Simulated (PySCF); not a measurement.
From one molecule to another.

First species: C4H9NO2.
Geometry (PBE0-D3(BJ)/def2-SVP, Å), atoms numbered from 1 in this order:
```xyz
16
C4H9NO2 angstrom
C     -0.8383   -0.6315   -1.0752
C     -0.0341    0.0262    0.0401
C      1.1012    0.8772   -0.5170
C      0.4597   -0.9838    1.0574
N     -0.9951    1.0028    0.7365
O     -1.2191    0.8475    1.9125
O     -1.4692    1.8741    0.0448
H     -0.1860   -1.3108   -1.6427
H     -1.6732   -1.2197   -0.6657
H     -1.2419    0.1268   -1.7591
H      0.7112    1.6427   -1.2007
H      1.6556    1.3745    0.2928
H      1.8021    0.2330   -1.0672
H      1.1461   -1.6825    0.5567
H     -0.3710   -1.5580    1.4886
H      0.9974   -0.4940    1.8800
```

Second species: CH5NO2Si.
SMILES: `O=CN[SiH2]O`

Levels: B3LYP/def2-SVPD for dipole moment, HOMO energy, LUMO energy, HOMO–LUMO gap, static isotropic polarisability and electronic spatial extent ⟨r²⟩ about the centre of nuclear charge; TDDFT B3LYP/def2-SVPD for lowest singlet excitation; TDA B3LYP/def2-SVPD for lowest triplet excitation (Tamm–Dancoff); ΔSCF B3LYP/def2-SVPD for vertical ionisation energy; PBE0-D3(BJ)/def2-SVP for rotational constant A and rotational constant C. Geometries: PBE0-D3(BJ)/def2-SVP. Each species is one conformer at its optimised geometry, gas phase, non-relativistic unless stated. Electronic properties by PySCF.

Dipoles, sizes and rotational constants follow the conformer. The torsions of the flexible species, by atom-mapped SMILES:
- `[CH3:1][C:2]([CH3:3])([CH3:4])[N+:5](=[O:6])[O-:7]`: C1–C2–N5–O6 120°
- `[O:1]=[CH:2][NH:3][SiH2:4][OH:5]`: O1–C2–N3–Si4 0°, C2–N3–Si4–O5 -1°, H–O5–Si4–N3 1°

```tsv
property	column X	column Y
dipole moment	3.85 D	4.17 D
HOMO energy	-8.34 eV	-7.98 eV
LUMO energy	-2.06 eV	-0.60 eV
HOMO–LUMO gap	6.28 eV	7.38 eV
lowest singlet excitation	4.32 eV	5.60 eV
lowest triplet excitation (Tamm–Dancoff)	3.78 eV	5.13 eV
static isotropic polarisability	66.5 au	53.7 au
vertical ionisation energy	10.84 eV	10.30 eV
electronic spatial extent ⟨r²⟩ about the centre of nuclear charge	713 bohr²	521 bohr²
rotational constant A	3.408 GHz	7.143 GHz
rotational constant C	2.141 GHz	2.343 GHz
```

Question: Which column belongs to which species?

Answer: Column X is the first species and column Y the second. The first has 16 atoms and 56 electrons, the second 10 and 48.

Question: How does each property change from the first species to the second?

Answer: dipole moment +0.32 D; HOMO energy +0.36 eV; LUMO energy +1.46 eV; HOMO–LUMO gap +1.10 eV; lowest singlet excitation +1.28 eV; lowest triplet excitation (Tamm–Dancoff) +1.35 eV; static isotropic polarisability -12.8 au; vertical ionisation energy -0.54 eV; electronic spatial extent ⟨r²⟩ about the centre of nuclear charge -192 bohr²; rotational constant A +3.735 GHz; rotational constant C +0.202 GHz.

On the first: The 10 singlets span 4.32 to 8.27 eV, and their oscillator strengths add up to 0.19. No computed singlet falls in the visible range (750 to 380 nm, 1.65 to 3.26 eV); S1 lies 1.06 eV above its blue end.

On the second: The 10 singlets span 5.60 to 7.89 eV, and their oscillator strengths add up to 0.28. In atomic units the dipole is 1.64 e·bohr (1 au = 2.5417 D).

Wall times with 10 to 16 atoms in the input: PBE0-D3(BJ)/def2-SVP geometry optimisation (2 runs), 37 to 51 s each; TDDFT B3LYP/def2-SVPD (2 runs), 1.8 to 3.3 min each. They ran on one thread of Arm Neoverse N1 or Intel Xeon 6975P-C. The times give a sense of scale, and aren't a controlled comparison. The hosts were shared with other jobs, which can slow a run.
